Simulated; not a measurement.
The uranium ion U2+, configuration [Rn] 5f4.

All-electron calculation, scalar-relativistic Kohn-Sham, PBE, spin-polarised, spherical densities, finite nucleus; open shells are filled with parallel spins first (spin-orbit coupling, left out, can overturn this in heavy ions); Fermi nuclear charge, rms radius 5.8571 fm. Program: a radial shooting solver on a logarithmic mesh with Libxc functionals.

Energy parts (hartree):
total: -27960.8272
kinetic: 32835.9455
electron-nucleus: -70706.6615
Hartree: 10381.5293
exchange-correlation: -471.6405

Orbitals (lengths in bohr, moments of r in powers of bohr):
\begin{tabular}{lrrrr}
orbital & occ. & eigenvalue (hartree) & <r> & <r^4> \\ \hline
1s up & 1 & -4260.293 & 0.01366 & 1.961e-07 \\
1s down & 1 & -4260.293 & 0.01366 & 1.961e-07 \\
2s up & 1 & -796.9347 & 0.05733 & 0.00002685 \\
2s down & 1 & -796.9346 & 0.05733 & 0.00002685 \\
2p up & 3 & -662.6701 & 0.05340 & 0.00002441 \\
2p down & 3 & -662.6700 & 0.05340 & 0.00002441 \\
3s up & 1 & -201.4593 & 0.1479 & 0.0009469 \\
3s down & 1 & -201.4479 & 0.1479 & 0.0009468 \\
3p up & 3 & -164.1606 & 0.1521 & 0.001128 \\
3p down & 3 & -164.1487 & 0.1521 & 0.001128 \\
3d up & 5 & -131.6709 & 0.1383 & 0.0008712 \\
3d down & 5 & -131.6617 & 0.1383 & 0.0008711 \\
4s up & 1 & -51.56552 & 0.3203 & 0.01915 \\
4s down & 1 & -51.55797 & 0.3203 & 0.01915 \\
4p up & 3 & -39.37252 & 0.3449 & 0.02658 \\
4p down & 3 & -39.36632 & 0.3449 & 0.02657 \\
4d up & 5 & -27.05975 & 0.3580 & 0.03346 \\
4d down & 5 & -27.05303 & 0.3580 & 0.03344 \\
4f up & 7 & -14.00962 & 0.3546 & 0.03878 \\
4f down & 7 & -13.99868 & 0.3546 & 0.03869 \\
5s up & 1 & -11.70798 & 0.6682 & 0.3490 \\
5s down & 1 & -11.66950 & 0.6671 & 0.3465 \\
5p up & 3 & -7.95059 & 0.7528 & 0.5782 \\
5p down & 3 & -7.89787 & 0.7511 & 0.5727 \\
5d up & 5 & -3.98883 & 0.8873 & 1.215 \\
5d down & 5 & -3.91977 & 0.8845 & 1.203 \\
5f up & 4 & -0.51913 & 1.523 & 19.32 \\
5f down & 0 & -0.44488 & 1.578 & 24.35 \\
6s up & 1 & -2.16220 & 1.483 & 8.669 \\
6s down & 1 & -2.08177 & 1.491 & 8.897 \\
6p up & 3 & -1.27701 & 1.830 & 21.02 \\
6p down & 3 & -1.21140 & 1.851 & 22.21 \\
\end{tabular}

The highest occupied level is 5f up at -14.126 eV. Spin moment in Bohr magnetons: 4. Summed over all electrons, <r^2> = 58.14 bohr^2, which gives a Langevin (diamagnetic) susceptibility term of -46 x 10^-6 cm^3/mol. The spin density at the nucleus is -13.77 e/bohr^3 (1s 0.04, 2s -0.80, 3s -7.14, 4s 7.03, 5s -32.89, 6s 20.00). For comparison, the ionisation energy in NIST's Atomic Spectra Database is 19.8 eV (measured). In exact Kohn-Sham theory the highest level is minus the ionisation energy, but local and semilocal functionals leave it too shallow, through self-interaction and a potential that decays too fast; potentials with the right tail come closer. The density falls to 0.001 e/bohr^3 at r = 3.83 bohr.

Cost: the calculation behind this needed 0.32 s (wall time) on one thread (processor not recorded).
